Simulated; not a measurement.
Be, 4 electrons, occupied as [He] 2s2.

Calculated with a radial shooting solver on a logarithmic mesh with Libxc functionals: non-relativistic Kohn-Sham, exchange-only B88, spin-polarised, spherical densities, point nucleus.

Energy parts (hartree):
| part | energy |
|---|---|
| total | -14.56636 |
| kinetic | 14.56636 |
| electron-nucleus | -33.62792 |
| Hartree | 7.14686 |
| exchange | -2.65167 |

Orbitals (lengths in bohr, moments of r in powers of bohr):
\begin{tabular}{lrrr}
orbital & occ. & eigenvalue (hartree) & <r^4> \\ \hline
1s & 2 & -3.88416 & 0.1582 \\
2s & 2 & -0.18142 & 140.6 \\
\end{tabular}

The highest occupied level is 2s at -4.937 eV. Summed over all electrons, <r^2> = 17.37 bohr^2, which gives a Langevin (diamagnetic) susceptibility term of -13.8 x 10^-6 cm^3/mol. The electron density at the nucleus is 35.91 e/bohr^3. The density falls to 0.001 e/bohr^3 at r = 4.15 bohr. Virial ratio -V/T = 2.00000.

Cost: the run behind this needed 0.08 s on one thread (processor not recorded).
